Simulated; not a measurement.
Reactions of CH4Cl2O2Si (`CO[Si](O)(Cl)Cl`).

Computed with an electronic-structure code on PBE0-D4/def2-TZVP structures; ΔE is electronic, products minus reactants. CCSD(T)/CBS adds triple-zeta CCSD(T) − MP2 to the extrapolated MP2 energy (def2 sets, frozen cores). This one scheme is used for every species. For Br, Ga, Se outer-core shells are correlated without core-valence functions, which leaves a few kJ/mol of doubt a bond. Scalar relativity is left out up to krypton. Each species was taken in one conformer, which may not be the lowest.

(1) Order these by ΔE at CCSD(T)/CBS, lowest first. (Estimate.)
A. `CO[Si](O)(Cl)Cl` + `[SiH3]C[SiH2]Br` → `CO[Si](O)([SiH3])Cl` + `ClC[SiH2]Br`
B. `CO[Si](O)(Cl)Cl` + `CS[SiH](Cl)Cl` → `O[Si](Cl)(Cl)Cl` + `CO[SiH](Cl)SC`
C. `CO[Si](O)(Cl)Cl` + `NC[SeH]` → `N[Si](O)(Cl)Cl` + `COC[SeH]`
D. `CO[Si](O)(Cl)Cl` + `C=C[SiH2]S` → `C=C[Si](O)(Cl)OC` + `S[SiH2]Cl`
E. `CO[Si](O)(Cl)Cl` + `ClCCCl` → `CO[SiH](O)Cl` + `ClCC(Cl)Cl`
F. `CO[Si](O)(Cl)Cl` + `N[SiH2][GaH2]` → `CN[SiH2][GaH2]` + `O[Si](O)(Cl)Cl`
G. `CO[Si](O)(Cl)Cl` + H–F → `CO[Si](F)(Cl)Cl` + H₂O
H. `CO[Si](O)(Cl)Cl` + H₂O → `O[Si](O)(Cl)Cl` + CH₃OH

Largest T1 diagnostic: 0.012, for `N[SiH2][GaH2]`.

Results:

(1) G (-0.35 eV), F (-0.14 eV), D (-0.04 eV), H (+0.09 eV), B (+0.18 eV), C (+0.35 eV), E (+1.80 eV), A (+1.98 eV).

Wall-clock times of runs on species here: PBE0-D4/def2-TZVP vibrational analysis (13 runs), 0.8 s to 8.4 min each. They ran on 2 to 4 threads of various AMD EPYC and Arm Neoverse processors (where recorded), plus one NVIDIA H100 GPU for one of the runs. Some shared hosts and GPUs; development build.
